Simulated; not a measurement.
Reactions of C2H2F2Si (`C#C[SiH](F)F`).

Computed with an electronic-structure code on PBE0-D4/def2-TZVP structures; ΔE is electronic, products minus reactants. CCSD(T)/CBS adds triple-zeta CCSD(T) − MP2 to the extrapolated MP2 energy (def2 sets, frozen cores). This one scheme is used for every species, atoms too. Functionals use def2-TZVPP. No spin–orbit coupling; open shells (•) take unrestricted orbitals. Spin–orbit coupling would lower the free atoms: a little for F. Each species was taken in one conformer, which may not be the lowest.

```tsv
reaction	CCSD(T)/CBS(def2) (eV)
`C#C[SiH](F)F` → `C#CF` + `F[SiH]`	?
`C#C[SiH](F)F` → H• + `C#C[Si](F)F`•	4.51
`C#C[SiH](F)F` + CH₃OH → `C#C[SiH](F)OC` + H–F	0.33
`C#C[SiH](F)F` + H₂O → `C#C[SiH](O)F` + H–F	0.39
`C#C[SiH](F)F` + `O[SiH2]F` → `F[SiH2]O[SiH](F)F` + `C#C`	?
`C#C[SiH](F)F` → F• + `C#C[SiH]F`•	7.12
`C#C[SiH](F)F` + CH₄ → `C[SiH](F)F` + `C#C`	0.35
`C#C[SiH](F)F` → `F[Si]F` + `C#C`	1.92
`C#C[SiH](F)F` + `F[C](F)F`• → `C#C[Si](F)F`• + `FC(F)F`	?
`C#C[SiH](F)F` + `C=N` → `C=N[SiH](F)F` + `C#C`	-0.14
```

**Question.** Fill in the missing values. (Estimate.)

**Answer.** Computed: `C#C[SiH](F)F` → `C#CF` + `F[SiH]`: +5.63 eV; `C#C[SiH](F)F` + `O[SiH2]F` → `F[SiH2]O[SiH](F)F` + `C#C`: -1.01 eV; `C#C[SiH](F)F` + `F[C](F)F`• → `C#C[Si](F)F`• + `FC(F)F`: -0.45 eV.

Largest T1 diagnostic: 0.024, for `C#C[SiH]F`•.

Wall times of runs on species here (2 to 11 atoms): PBE0-D4/def2-TZVPP single point (20 runs), 0.15 to 6.5 s each; PBE0-D4/def2-TZVP vibrational analysis (20 runs), 0.8 s to 3.2 min each. They ran on 2 to 4 threads of various AMD EPYC and Arm Neoverse processors (where recorded). Some hosts were shared, so the times are rough. The program was a development build.
